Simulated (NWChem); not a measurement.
System: GaH5O; SMILES of its parts O.[GaH3]

Here is an NWChem input.

```
start job
memory heap 200 mb stack 900 mb global 1100 mb
geometry units angstroms noautoz
  Ga    -0.026095    -0.492659     0.019269
  H      1.469857    -0.569925    -0.493681
  H     -0.274694    -0.584118     1.580348
  H     -1.196826    -0.850317    -0.967605
  O     -0.117312     1.686126    -0.043594
  H      0.734099     2.041879    -0.327963
  H     -0.266131     2.034692     0.844481
end
basis spherical
  Ga library def2-tzvp
  H library def2-tzvp
  O library def2-tzvp
end
dft
  xc pw6b95
  iterations 150
  mulliken
end
task dft energy
```

NWChem printed, in part:

```
             Northwest Computational Chemistry Package (NWChem) 7.3.0
             --------------------------------------------------------

 C1  symmetry detected

                             Geometry "geometry" -> ""
                             -------------------------

 Output coordinates in angstroms (scale by  1.889725989 to convert to a.u.)

  No.       Tag          Charge          X              Y              Z
 ---- ---------------- ---------- -------------- -------------- --------------
    1 Ga                  31.0000     0.00000016    -0.49918082    -0.00716482
    2 H                    1.0000     1.36125963    -0.59787692     0.79545081
    3 H                    1.0000    -1.34887461    -0.59837783     0.81613989
    4 H                    1.0000    -0.01192208    -0.82934902    -1.54446682
    5 O                    8.0000    -0.00014562     1.68125604    -0.07837901
    6 H                    1.0000     0.77092213     2.02468489     0.39048959
    7 H                    1.0000    -0.77022515     2.02547602     0.39152808

 Effective nuclear repulsion energy (a.u.)     118.7826185363

                                 NWChem DFT Module
                                 -----------------

 Summary of "ao basis" -> "ao basis" (spherical)
 ------------------------------------------------------------------------------
       Tag                 Description            Shells   Functions and Types
 ---------------- ------------------------------  ------  ---------------------
 Ga                        def2-tzvp                16       48   6s5p4d1f
 H                         def2-tzvp                 4        6   3s1p
 O                         def2-tzvp                11       31   5s3p2d1f

            General Information
            -------------------
          SCF calculation type: DFT
          Wavefunction type:  closed shell.
          No. of atoms     :     7
          No. of electrons :    44
           Alpha electrons :    22
            Beta electrons :    22
          Charge           :     0
          Spin multiplicity:     1
          Use of symmetry is: off; symmetry adaption is: off
          Maximum number of iterations: 150
          AO basis - number of functions:   109
                     number of shells:    47
          Convergence on energy requested:  1.00D-06
          Convergence on density requested:  1.00D-05
          Convergence on gradient requested:  5.00D-04

              XC Information
              --------------
                       PW6B95 Method XC Functional
                     Hartree-Fock (Exact) Exchange  0.280
                    PW6B95 GGA Exchange Functional  0.720
                      PW6B95 Correlation Potential  1.000

             Grid Information
             ----------------
          Grid used for XC integration:  medium
          Radial quadrature: Mura-Knowles
          Angular quadrature: Lebedev.
          Tag              B.-S. Rad. Rad. Pts. Rad. Cut. Ang. Pts.
          ---              ---------- --------- --------- ---------
          Ga                  1.30      112          10.0       590
          H                   0.35       45          10.0       434
          O                   0.60       49           9.0       434
          Grid pruning is: on
          Number of quadrature shells:   386
          Spatial weights used:  Erf1

      Superposition of Atomic Density Guess
      -------------------------------------

 Sum of atomic energies:       -2000.50803754

      Non-variational initial energy
      ------------------------------

 Total energy =   -2000.969769
 1-e energy   =   -3026.660473
 2-e energy   =     906.908086
 HOMO         =      -0.346901
 LUMO         =       0.006818

     ---------------------------------------------
      Total Density - Mulliken Population Analysis
     ---------------------------------------------

    Atom       Charge   Shell Charges
 -----------   ------   -------------------------------------------------------
    1 Ga  31    30.61   2.00  2.00  1.17  0.80  0.79  0.49  5.98  4.44  1.55  0.86  0.42  8.86  1.16  0.00  0.07  0.02
    2 H    1     1.19   0.23  0.58  0.38  0.00
    3 H    1     1.19   0.23  0.58  0.38  0.00
    4 H    1     1.19   0.23  0.58  0.38  0.00
    5 O    8     8.76   0.79  1.18  0.58  0.93  0.25  1.97  2.15  0.89  0.00  0.01  0.00
    6 H    1     0.53   0.20  0.25  0.05  0.04
    7 H    1     0.53   0.20  0.25  0.05  0.04

   convergence    iter        energy       DeltaE   RMS-Dens  Diis-err
 ---------------- ----- ----------------- --------- --------- ---------
 d= 0,ls=0.0,diis     1  -2004.0996803140 -2.12D+03  4.20D-03  4.84D-01
 d= 0,ls=0.0,diis     2  -2004.1224216534 -2.27D-02  1.92D-03  1.86D-01
 d= 0,ls=0.0,diis     3  -2004.1314499119 -9.03D-03  8.09D-04  7.22D-02
 d= 0,ls=0.0,diis     4  -2004.1371744435 -5.72D-03  8.64D-05  6.18D-04
 d= 0,ls=0.0,diis     5  -2004.1372205961 -4.62D-05  2.26D-05  4.82D-05
  Resetting Diis
 d= 0,ls=0.0,diis     6  -2004.1372226348 -2.04D-06  5.14D-06  2.43D-06
 d= 0,ls=0.0,diis     7  -2004.1372227512 -1.16D-07  1.53D-06  2.26D-08

         Total DFT energy =    -2004.137222751165
      One electron energy =    -3028.420433091832
           Coulomb energy =      992.075176393512
    Exchange-Corr. energy =      -86.574584589122
 Nuclear repulsion energy =      118.782618536277

 Numeric. integr. density =       43.999975331604

                       DFT Final Molecular Orbital Analysis
                       ------------------------------------

 Vector   20  Occ=2.000000D+00  E=-3.918162D-01
              MO Center= -1.6D-04,  3.4D-01, -1.0D-01, r^2= 3.1D+00
   Bfn.  Coefficient  Atom+Function         Bfn.  Coefficient  Atom+Function
  ----- ------------  ---------------      ----- ------------  ---------------
     5      0.370760  1 Ga s                 73      0.295891  5 O  py
    76      0.249613  5 O  py                79      0.187798  5 O  py
    74     -0.159360  5 O  pz                 4     -0.155845  1 Ga s
     6      0.146194  1 Ga s                 77     -0.135575  5 O  pz
     3     -0.123884  1 Ga s                 62      0.115057  4 H  s

 Vector   21  Occ=2.000000D+00  E=-2.908925D-01
              MO Center=  1.4D-02, -5.6D-01,  5.8D-01, r^2= 2.7D+00
   Bfn.  Coefficient  Atom+Function         Bfn.  Coefficient  Atom+Function
  ----- ------------  ---------------      ----- ------------  ---------------
    16      0.308262  1 Ga px                50      0.226573  2 H  s
    56     -0.224357  3 H  s                 51      0.192043  2 H  s
    57     -0.190054  3 H  s                 10     -0.145285  1 Ga px
    19      0.143850  1 Ga px                49      0.142546  2 H  s
    55     -0.141175  3 H  s                 25      0.105012  1 Ga d  1

 Vector   22  Occ=2.000000D+00  E=-2.876120D-01
              MO Center= -1.3D-02, -6.4D-01, -5.2D-01, r^2= 2.8D+00
   Bfn.  Coefficient  Atom+Function         Bfn.  Coefficient  Atom+Function
  ----- ------------  ---------------      ----- ------------  ---------------
    18      0.309189  1 Ga pz                62     -0.261178  4 H  s
    63     -0.215550  4 H  s                 61     -0.162105  4 H  s
    12     -0.145708  1 Ga pz                56      0.134673  3 H  s
    50      0.130938  2 H  s                 21      0.128201  1 Ga pz
    57      0.123617  3 H  s                 51      0.120247  2 H  s

 Vector   23  Occ=0.000000D+00  E=-2.459793D-02
              MO Center= -1.9D-04,  1.1D+00,  3.4D-01, r^2= 5.6D+00
   Bfn.  Coefficient  Atom+Function         Bfn.  Coefficient  Atom+Function
  ----- ------------  ---------------      ----- ------------  ---------------
    71      0.947644  5 O  s                100     -0.620002  6 H  s
   106     -0.620212  7 H  s                 20     -0.452990  1 Ga py
    17     -0.231008  1 Ga py                69      0.181346  5 O  s
    80      0.168101  5 O  pz                 6      0.158700  1 Ga s
    99     -0.100677  6 H  s                105     -0.100660  7 H  s

 Vector   24  Occ=0.000000D+00  E= 4.436587D-02
              MO Center=  5.9D-05,  3.1D-02,  2.4D-01, r^2= 7.3D+00
   Bfn.  Coefficient  Atom+Function         Bfn.  Coefficient  Atom+Function
  ----- ------------  ---------------      ----- ------------  ---------------
    20      1.073541  1 Ga py               100     -0.889983  6 H  s
   106     -0.890052  7 H  s                 71      0.545498  5 O  s
    79      0.361783  5 O  py                17      0.253240  1 Ga py
    80      0.215929  5 O  pz                63      0.202257  4 H  s
    57      0.177117  3 H  s                 51      0.175157  2 H  s

 Vector   25  Occ=0.000000D+00  E= 6.642168D-02
              MO Center=  2.5D-03,  2.1D+00,  5.7D-01, r^2= 4.0D+00
   Bfn.  Coefficient  Atom+Function         Bfn.  Coefficient  Atom+Function
  ----- ------------  ---------------      ----- ------------  ---------------
   100      1.593406  6 H  s                106     -1.595195  7 H  s
    78     -0.713520  5 O  px                72     -0.249186  5 O  px
    19     -0.232821  1 Ga px                57     -0.165241  3 H  s
    51      0.153553  2 H  s                 75     -0.133905  5 O  px
    16     -0.114349  1 Ga px                99      0.096037  6 H  s

     ---------------------------------------------
      Total Density - Mulliken Population Analysis
     ---------------------------------------------

    Atom       Charge   Shell Charges
 -----------   ------   -------------------------------------------------------
    1 Ga  31    30.79   2.00  2.00  1.18  0.78  0.85  0.35  5.98  4.49  1.51  1.07  0.45  8.80  1.11  0.12  0.08  0.02
    2 H    1     1.13   0.24  0.52  0.37  0.00
    3 H    1     1.13   0.24  0.52  0.37  0.00
    4 H    1     1.12   0.24  0.53  0.35  0.00
    5 O    8     8.55   0.79  1.18  0.59  0.92  0.29  1.93  1.94  0.90  0.00  0.02  0.00
    6 H    1     0.64   0.26  0.30  0.03  0.05
    7 H    1     0.64   0.26  0.30  0.03  0.05

     -------------------------------------------
      Total Density - Lowdin Population Analysis
     -------------------------------------------

    Atom       Charge   Shell Charges
 -----------   ------   -------------------------------------------------------
    1 Ga  31    30.95   2.00  2.00  1.11  0.84  0.55  0.38  5.92  4.02  2.02  1.01  0.72  8.47  1.19  0.41  0.25  0.07
    2 H    1     1.12   0.24  0.49  0.38  0.02
    3 H    1     1.12   0.24  0.49  0.38  0.02
    4 H    1     1.12   0.24  0.49  0.37  0.02
    5 O    8     8.08   0.87  1.08  0.54  0.59  0.29  1.77  1.90  0.99  0.00  0.03  0.00
    6 H    1     0.81   0.25  0.31  0.10  0.16
    7 H    1     0.81   0.25  0.31  0.10  0.16

     Multipole analysis of the density
     ---------------------------------

     L   x y z        total         alpha         beta         nuclear
     -   - - -        -----         -----         ----         -------
     0   0 0 0     -0.000000    -22.000000    -22.000000     44.000000

     1   1 0 0      0.000152      0.000076      0.000076      0.000000
     1   0 1 0      1.457201      0.728601      0.728601      0.000000
     1   0 0 1      0.520030      0.260015      0.260015      0.000000

     2   2 0 0    -19.841666    -18.598877    -18.598877     17.356089
     2   1 1 0     -0.001959     -0.004549     -0.004549      0.007140
     2   1 0 1      0.000542      0.000411      0.000411     -0.000280
     2   0 2 0    -13.339218    -77.988827    -77.988827    142.638435
     2   0 1 1      2.404526     -0.506993     -0.506993      3.418511
     2   0 0 2    -21.442457    -17.936060    -17.936060     14.429664
```

Level: PW6B95/def2-TZVP. Structure relaxed at the PBE0/def2-SVP level.
